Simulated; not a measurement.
Basis sets compared for Ru2(CO)6Se2 (Ru₂C₆Se₂O₆). The state is a singlet with charge 0. Geometry r2SCAN-D4/def2-SVP. The program on 2 threads of AMD EPYC 7R13 on a shared host and a share (18 GiB) of an NVIDIA H100 80GB HBM3; times are rough, and most runs start from earlier orbitals.

```xyz
16

Ru    0.431    0.700    1.158
C     1.232    1.625    2.628
O     1.672    2.183    3.531
C    -0.620   -0.503    2.143
O    -1.253   -1.259    2.738
C    -0.995    1.880    0.848
O    -1.861    2.609    0.637
Ru    0.298   -0.628   -1.239
C    -1.154    0.328   -1.947
O    -2.034    0.934   -2.375
C     0.926   -1.412   -2.866
O     1.260   -1.894   -3.854
C    -0.772   -2.054   -0.653
O    -1.414   -2.932   -0.275
Se    2.304   -0.808    0.319
Se    1.978    1.233   -0.793
```

In the def2 sets Ru takes a core potential; there is no spin–orbit coupling. Single mean-field runs in def2-TZVP are fitted with def2-universal-jkfit. The restricted singlet is unstable towards broken spin symmetry in Hartree–Fock (as tested in another run); at PBE-D4/def2-SVP, PBE-D4/def2-TZVP, PBE0-D4/def2-SVP, PBE0-D4/def2-TZVP this wasn't settled.

Binding counts from free atoms (Ru quintet, C triplet, O triplet, Se triplet) in the same basis, without a counterpoise term.

| level | functions | energy (Eh) | HOMO (eV) | LUMO (eV) | binding per atom (eV) | wall time |
| --- | --- | --- | --- | --- | --- | --- |
| PBE-D4/def2-SVP | 294 | -5670.8386 | -6.02 | -3.65 | 6.12 | 8.5 s |
| PBE0-D4/def2-SVP | 294 | -5670.8119 | -6.95 | -2.80 | 5.67 | 9.5 s |

Question: Estimate the rows for PBE-D4/def2-TZVP, PBE0-D4/def2-TZVP (with forces).

Answer: 
```json
{"level": "PBE-D4/def2-TZVP", "functions": "548", "energy (Eh)": "-5672.2646", "HOMO (eV)": "-6.17", "LUMO (eV)": "-3.75", "binding per atom (eV)": "6.03", "wall time": "7.5 s"}
{"level": "PBE0-D4/def2-TZVP (with forces)", "functions": "548", "energy (Eh)": "-5672.2406", "HOMO (eV)": "-7.03", "LUMO (eV)": "-2.85", "binding per atom (eV)": "5.61", "wall time": "12 s"}
```
